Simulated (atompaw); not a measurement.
At (Z = 85): PAW (atompaw) pseudisation with LDA (PW92), scalar-relativistic reference atom.

| Quantity | Value |
| --- | --- |
| Element | astatine |
| Generator | atompaw 4.2.0.5 |
| Type | PAW |
| Functional | LDA (PW92) |
| Relativity | scalar-relativistic |
| Frozen core | [Xe] 4f14 5d10 |
| Valence charge | 7 |
| Reference configuration | 6s1.5 6p5.5 |
| Partial waves | 6s (bound): rc 1.75 bohr; 6s channel at 3.05 Ry: rc 1.60 bohr; 6p (bound): rc 1.75 bohr; 6p channel at 0.7 Ry: rc 1.75 bohr |
| Local potential | ultrasoft scheme with l = 2 at 0 Ry, radius 1.65 bohr |
| Core correction | smooth core density matched at 1.10 bohr |
| Augmentation charge | sinc compensation charge, radius 1.65 bohr; PAW radius 1.75 bohr; waves and projectors: modrrkj vanderbiltortho |

Task: Does this generation succeed?

Result: No. atompaw 4.2.0.5 stopped with "atompaw: The overlap operator has at least one negative eigenvalue!": the overlap operator built from these waves and projectors is not positive definite.

The atompaw run behind this lasted 17 s of wall time on one thread (processor not recorded).
